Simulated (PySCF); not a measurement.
A computed series [MH2]+

Computed with PySCF 2.14.0, PBE0, def2-SVP on the ligands, density fitting, scalar-relativistic core potentials, no spin-orbit coupling, vacuum. Each member is relaxed from one template within its symmetry. Distances are means of the shortest metal–ligand contacts, charges and spins Mulliken's; removal energies are rigid, with the ligand's formal charge and no counterpoise, so too large; for an anion taken off a cation in vacuum most of it is the attraction of opposite charges, and multiply charged cations can part far more cheaply with an electron moved from ligand to metal. lcecp potentials hold a fixed number of 4f electrons in the core, out of states, spins and gaps.

```tsv
metal	basis on the metal	point group	M–H (Å)	charge on M (e)	removal of one H (eV)	strongest infrared band, degenerate modes summed (cm⁻¹)	unstable modes (below −25 cm⁻¹)
Y	def2-SVP with ECP28	C2v	1.883	1.27	15.88	1672	0
Sm	lcecp-1-SVP with ECP51	C2v	1.950	1.25	15.40	1622	0
Gd	lcecp-1-SVP with ECP53	C2v	1.928	1.25	15.60	1641	0
Dy	lcecp-1-SVP with ECP55	C2v	1.907	1.20	15.79	1655	0
Er	lcecp-1-SVP with ECP57	C2v	1.888	1.19	15.98	1671	0
Yb	lcecp-1-SVP with ECP59	C2v	1.872	1.18	16.15	1684	0
Lu	def2-SVP with ECP28	C2v	1.847	1.06	16.39	1698	0
Ac	Stuttgart RSC 1997 with ECP60	C2v	2.092	1.17	14.51	1517	0
```

Problem. What does the calculation give for Pr, lcecp-1-SVP with ECP48?

Solution. point group: C2v, M–H (Å): 1.987, charge on M (e): 1.25, removal of one H (eV): 15.10, strongest infrared band, degenerate modes summed (cm⁻¹): 1593, unstable modes (below −25 cm⁻¹): 0.
```xyz
3

Pr    0.0000    0.0000   -0.1656
H     1.6151    0.0000    0.9924
H    -1.6151    0.0000    0.9924
```

From Pr to Yb the M–H distance shrinks by 0.12 Å, the lanthanide contraction, and the energy to remove one H rises by 1.05 eV.

One start shape was tried for each, so a minimum needn't be the lowest isomer.

Run times: 36 timed runs behind this (inputs of 3 atoms) took 0.1 to 15 s of wall time each (median 2.9 s), on 2 threads of various Arm Neoverse and Intel Xeon processors. The hosts were shared with other jobs.
